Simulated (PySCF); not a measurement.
Input for PySCF:
```python
from pyscf import gto, scf, dft
import numpy

mol = gto.M(
    atom='''
F    -0.000000   -0.000000   -1.189254
B     0.000000    0.000000    0.092502
O     0.000000    0.000000    1.280097
''',
    basis='def2-tzvpd',
    charge=0,
    spin=0,
    verbose=4,
)
print('smallest overlap eigenvalue', numpy.linalg.eigvalsh(mol.intor('int1e_ovlp'))[0])

mf = dft.RKS(mol)
mf.xc = 'm062x'
mf = mf.density_fit(auxbasis='def2-universal-jkfit')
mf.kernel()
mf.analyze()
```

Q: What HOMO energy does DF-M062X/def2-TZVPD run with PySCF give?

A: -12.07 eV

Q: Estimate the nuclear repulsion energy that DF-M062X/def2-TZVPD returns for this input.

A: 51.8314 Eh

Q: Give the number of basis functions at the level DF-M062X/def2-TZVPD.

A: 117

Q: Give the dipole moment at the level DF-M062X/def2-TZVPD.

A: 2.13 D

Q: Give the total energy at the level DF-M062X/def2-TZVPD.

A: -200.0255 Eh
